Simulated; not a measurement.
Isomers of C2H4SSi, relaxed with PBE0-D4/def2-TZVP; electronic energies, one conformer each and not always the lowest. Functionals use def2-TZVPP; CBS adds triple-zeta CCSD(T) − MP2 to the MP2 limit of def2-TZVPP and def2-QZVPP.

Order them by energy at frozen-core CCSD(T)/CBS, lowest first. (Estimate.)
A. `SC1=C[SiH2]1`
B. `C1=CS[SiH2]1`
C. `C#C[SiH2]S`
D. `S=C1C[SiH2]1`
E. `S[SiH]1C=C1`
F. `[SiH3]C1=CS1`
G. `C#CS[SiH3]`
H. `C=C1[SiH2]S1`

B (0.0 kcal/mol), C (8.3 kcal/mol), H (11.5 kcal/mol), E (14.7 kcal/mol), G (26.5 kcal/mol), A (34.7 kcal/mol), D (42.3 kcal/mol), F (48.8 kcal/mol).

How do PBE-D4, PBE0-D4, B3LYP, r2SCAN-D4 place them (kcal/mol, against `C1=CS[SiH2]1`)? (An estimate is asked.)

The program gave:
| isomer | PBE-D4 | PBE0-D4 | B3LYP | r2SCAN-D4 |
| --- | --- | --- | --- | --- |
| `C=C1[SiH2]S1` | 8.7 | 10.6 | 9.0 | 8.8 |
| `SC1=C[SiH2]1` | 32.0 | 33.4 | 31.8 | 32.1 |
| `S=C1C[SiH2]1` | 38.2 | 41.4 | 38.8 | 39.7 |
| `S[SiH]1C=C1` | 15.1 | 14.9 | 13.8 | 13.8 |
| `[SiH3]C1=CS1` | 48.9 | 51.2 | 46.7 | 49.9 |
| `C#C[SiH2]S` | 14.4 | 14.9 | 7.2 | 11.9 |
| `C#CS[SiH3]` | 28.8 | 30.4 | 23.7 | 28.2 |

B3LYP here is the variant with VWN-RPA as its local correlation; programs differ in this.

Wall times of runs on species here (8 atoms): PBE-D4/def2-TZVPP single point (8 runs), 2.5 to 4.9 s each; PBE0-D4/def2-TZVP vibrational analysis (8 runs), 98 s to 4.1 min each. They ran on 2 threads of various Arm Neoverse and Intel Xeon processors. The hosts were shared with other jobs. The program was a development build.
